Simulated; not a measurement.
C₂H₅FSi (`C=C(F)[SiH3]`) at its PBE0-D4/def2-TZVP geometry, where that method's forces vanish. Charge 0, multiplicity 1.

| atom | x (Å) | y (Å) | z (Å) |
| --- | --- | --- | --- |
| C1 | 0.755 | 0.633 | -1.230 |
| C2 | 0.523 | -0.293 | -0.314 |
| F3 | 1.301 | -1.401 | -0.287 |
| Si4 | -0.809 | -0.256 | 1.008 |
| H5 | 1.551 | 0.525 | -1.958 |
| H6 | 0.139 | 1.521 | -1.261 |
| H7 | -1.567 | 1.008 | 0.844 |
| H8 | -1.710 | -1.424 | 0.846 |
| H9 | -0.183 | -0.313 | 2.353 |

For each bond, give half the difference of the two atoms' forces along it (eV/Å; positive pushes the atoms apart) under PBE-D4, r2SCAN-D4, B3LYP-D4, ωB97M-V in def2-TZVPP. (Best estimate.)

The program gave:
```json
{"bond": "C1–C2", "length (Å)": "1.323", "PBE-D4": "0.34", "r2SCAN-D4": "0.15", "B3LYP-D4": "0.00", "ωB97M-V": "-0.12"}
{"bond": "C1–H5", "length (Å)": "1.084", "PBE-D4": "0.01", "r2SCAN-D4": "-0.08", "B3LYP-D4": "-0.08", "ωB97M-V": "-0.05"}
{"bond": "C1–H6", "length (Å)": "1.082", "PBE-D4": "-0.01", "r2SCAN-D4": "-0.07", "B3LYP-D4": "-0.07", "ωB97M-V": "-0.04"}
{"bond": "C2–F3", "length (Å)": "1.354", "PBE-D4": "0.47", "r2SCAN-D4": "0.34", "B3LYP-D4": "0.42", "ωB97M-V": "0.34"}
{"bond": "C2–Si4", "length (Å)": "1.877", "PBE-D4": "-0.22", "r2SCAN-D4": "-0.14", "B3LYP-D4": "-0.03", "ωB97M-V": "0.05"}
{"bond": "Si4–H7", "length (Å)": "1.484", "PBE-D4": "0.07", "r2SCAN-D4": "-0.02", "B3LYP-D4": "-0.07", "ωB97M-V": "-0.10"}
{"bond": "Si4–H8", "length (Å)": "1.485", "PBE-D4": "0.08", "r2SCAN-D4": "-0.02", "B3LYP-D4": "-0.07", "ωB97M-V": "-0.13"}
{"bond": "Si4–H9", "length (Å)": "1.485", "PBE-D4": "0.08", "r2SCAN-D4": "-0.02", "B3LYP-D4": "-0.07", "ωB97M-V": "-0.13"}
```

B3LYP here is the variant with VWN-RPA as its local correlation; programs differ in this.

Wall-clock times of runs on this molecule (9 atoms): PBE-D4/def2-TZVPP single point, 2.2 s; PBE0-D4/def2-TZVPP single point, 2.3 s; r2SCAN-D4/def2-TZVPP single point, 4.2 s; B97M-V/def2-TZVPP single point, 7.5 s; PBE0-D4/def2-TZVP relaxation, 22 s; PBE0-D4/def2-TZVP vibrational analysis, 94 s. They ran on 2 threads of Arm Neoverse V2. The hosts were shared, and the program was a development build.
